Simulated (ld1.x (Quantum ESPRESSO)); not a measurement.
## Logarithmic derivatives: F, RRKJ

F (Z = 9), norm-conserving RRKJ (Kleinman–Bylander form), made with ld1.x (Quantum ESPRESSO) 7.5 (BP86, non-relativistic). Core [He], reference 2s2 2p5. Waves: 2s (bound): rc 0.55 bohr; 2p (bound): rc 1.00 bohr. Local part: the p channel. Core correction: Bessel-smoothed model core, default radius (core density twice the valence density). rho0 = 0.005.

The phase is arctan(r·u′/u) with u = r·R(r), unwrapped; energies in Ry, scanned from -4 to 5 Ry. A pole is an energy at which the radial function vanishes at the test radius. The pseudo phase is shifted by a multiple of π to meet the all-electron one at the reference energy, and phase errors are pseudo minus all-electron; the curves can meet again beyond the range given. Levels narrower than the energy grid can be missing from the lists of poles.

```csv
channel,radius (bohr),reference energy (Ry),"poles, all-electron","poles, pseudo",unbroken range about the reference energy with phases within 0.05 rad,phase error 1 Ry above the reference energy (rad)
s,1.10,-2.20,2.90,2.93,the whole range,+0.000
p,1.10,-0.82,3.04,3.15,the whole range,+0.002
```

Phases in the s channel:

| E (Ry) | all-electron | pseudo |
| --- | --- | --- |
| -4.00 | 0.394 | 0.395 |
| -3.76 | 0.269 | 0.270 |
| -3.52 | 0.127 | 0.127 |
| -3.28 | -0.030 | -0.030 |
| -3.04 | -0.195 | -0.195 |
| -2.80 | -0.360 | -0.360 |
| -2.56 | -0.517 | -0.517 |
| -2.32 | -0.659 | -0.659 |
| -2.08 | -0.785 | -0.785 |
| -1.84 | -0.892 | -0.892 |
| -1.60 | -0.985 | -0.984 |
| -1.36 | -1.063 | -1.063 |
| -1.12 | -1.130 | -1.129 |
| -0.88 | -1.187 | -1.186 |
| -0.64 | -1.236 | -1.236 |
| -0.40 | -1.279 | -1.278 |
| -0.16 | -1.317 | -1.316 |
| 0.08 | -1.350 | -1.349 |
| 0.32 | -1.379 | -1.379 |
| 0.56 | -1.406 | -1.405 |
| 0.80 | -1.430 | -1.429 |
| 1.04 | -1.451 | -1.450 |
| 1.28 | -1.471 | -1.470 |
| 1.52 | -1.489 | -1.488 |
| 1.76 | -1.506 | -1.504 |
| 2.00 | -1.521 | -1.520 |
| 2.24 | -1.536 | -1.534 |
| 2.48 | -1.549 | -1.548 |
| 2.72 | -1.562 | -1.560 |
| 2.96 | -1.574 | -1.572 |
| 3.20 | -1.585 | -1.584 |
| 3.44 | -1.596 | -1.594 |
| 3.68 | -1.607 | -1.605 |
| 3.92 | -1.617 | -1.615 |
| 4.16 | -1.626 | -1.624 |
| 4.40 | -1.635 | -1.633 |
| 4.64 | -1.644 | -1.642 |
| 4.88 | -1.653 | -1.651 |

Cost: the calculation behind this needed 0.87 s on one thread (processor not recorded).
